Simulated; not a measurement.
Ac IV, configuration [Rn].

Calculated with a radial shooting solver on a logarithmic mesh with Libxc functionals: scalar-relativistic Kohn-Sham, PBEsol, spin-unpolarised, spherical densities, point nucleus.

Energy parts (hartree):
total: -25696.1734
kinetic: 29855.7715
electron-nucleus: -64678.5709
Hartree: 9564.4419
exchange-correlation: -437.8159

Orbitals (lengths in bohr, moments of r in powers of bohr; r(90%) holds 90 % of the orbital's charge):
orbital  occ.  eigenvalue (hartree)  r(90%)       <r^4>   <1/r>      <r^2>
1s          2             -3936.283  0.0264   2.327e-07   116.0  0.0002868
2s          2             -727.3381  0.0939  0.00003240   27.30   0.004306
2p          6             -610.6828  0.0909  0.00002866   23.15   0.003792
3s          2             -181.9775   0.228    0.001148   10.08    0.02759
3p          6             -149.3266   0.238    0.001340   8.907    0.02927
3d         10             -119.6163   0.223    0.001032   8.296    0.02432
4s          2             -45.81157   0.483     0.02371   4.385     0.1286
4p          6             -35.13699   0.524     0.03257   3.883     0.1493
4d         10             -23.92761   0.559     0.04161   3.506     0.1640
4f         14             -11.86491   0.590     0.05185   3.154     0.1688
5s          2             -10.46455    1.01      0.4561   1.946     0.5693
5p          6              -7.24081    1.15      0.7579   1.680     0.7264
5d         10              -3.74918    1.40       1.681   1.373      1.048
6s          2              -2.28827    2.25       11.20  0.8250      2.807
6p          6              -1.51738    2.74       24.60  0.6689      4.121

The highest occupied level is 6p at -41.290 eV. For comparison, the ionisation energy in NIST's Atomic Spectra Database is 45 eV (semi-empirical). In exact Kohn-Sham theory the highest level is minus the ionisation energy, but local and semilocal functionals leave it too shallow, through self-interaction and a potential that decays too fast; potentials with the right tail come closer.

Beside tabulated values, note that scalar-relativistic runs lack spin-orbit coupling.

Run time: the calculation behind this took 0.18 s on one thread (processor not recorded).
